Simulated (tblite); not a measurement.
A tight-binding relaxation on `O=C[C]1([GeH]2[CH]=CC=[CH]2)CC1`.

Computed with GFN2-xTB geometry optimisation, gas phase (tblite 0.8.0). Start geometry: from a force field or distance geometry. A driver script takes a list of jobs; this job's settings line and coordinates (Å) are shown.

Command:
```bash
OMP_NUM_THREADS=1 python probes_run.py task.json out
```

Input:
```
{"job": {"kind": "relax", "xc": "GFN2-xTB", "basis": "xTB"}, "charge": 0, "multiplicity": 1}
O     -0.510200     0.962900    -2.284400
C     -1.084500     0.110900    -1.633000
C     -1.162600     0.237700    -0.131600
Ge     0.420500    -0.068000     0.937100
C      1.334200    -1.648200     0.396800
C      2.498500    -1.355300    -0.173700
C      2.831600     0.082500    -0.236700
C      1.921400     0.897900     0.284300
C     -2.102600     1.323000     0.372500
C     -2.504900    -0.142600     0.497500
H     -1.494100    -0.769600    -2.118500
H      0.222200     0.033600     2.480400
H      0.952800    -2.652700     0.510400
H      3.170200    -2.119500    -0.558100
H      3.748300     0.455500    -0.664200
H      2.010700     1.971400     0.313100
H     -2.681600     1.878900    -0.401700
H     -1.830200     1.786600     1.340400
H     -3.302900    -0.443900    -0.207300
H     -2.442000    -0.530300     1.537800
```

Output:
```
step      E/eV     max force
  0    -763.83723    2.225
  1    -764.02065    1.601
  2    -764.11001    1.014
  3    -764.15604    0.536
  4    -764.20132    0.631
  5    -764.24325    0.639
  6    -764.27072    0.455
  7    -764.28448    0.227
  8    -764.29212    0.219
  9    -764.30033    0.254
... (83 lines left out)
 93    -764.56753    0.014
 94    -764.56756    0.011
 95    -764.56759    0.013
 96    -764.56762    0.016
 97    -764.56765    0.015
 98    -764.56768    0.017
 99    -764.56770    0.013
100    -764.56772    0.014
101    -764.56773    0.012
102    -764.56775    0.009
```

«max force» is the largest atomic force in eV/Å.

Problem. From which step on does the largest force stay under 0.1 eV/Å, and how much energy is left to gain from there?

Solution. From step 59 (0.097 eV/Å), 6.6 meV above the end.

In short: energy lowered by 16.8 kcal/mol over 102 steps; largest atomic force 0.009 eV/Å at the end.

Problem. Where do the atoms end?

Solution. 0.411 Å rms from the input after alignment:
```
atom  x, y, z in Å
O1    -0.0697   -0.1169   -2.0560
C2    -1.1308    0.1474   -1.5502
C3    -1.2902    0.2733   -0.1081
Ge4    0.4514   -0.0396    0.8013
C5     1.4317   -1.6732    0.3616
C6     2.6254   -1.3226   -0.1251
C7     2.9371    0.0993   -0.2151
C8     2.0105    0.9715    0.1918
C9    -2.2922    1.2741    0.4246
C10   -2.5958   -0.1700    0.5147
H11   -2.0378    0.3071   -2.1677
H12    0.1403    0.1261    2.2814
H13    1.1189   -2.6987    0.4537
H14    3.3660   -2.0368   -0.4581
H15    3.9000    0.3938   -0.6094
H16    2.1566    2.0369    0.1532
H17   -2.8290    1.8764   -0.2947
H18   -2.0165    1.8032    1.3257
H19   -3.3465   -0.5873   -0.1412
H20   -2.5345   -0.6534    1.4791
```

The run took 0.99 s on an Arm Neoverse V1 with one thread, on a shared host.
Labels such as C1 count atoms from 1, the log's own numbers from 0.
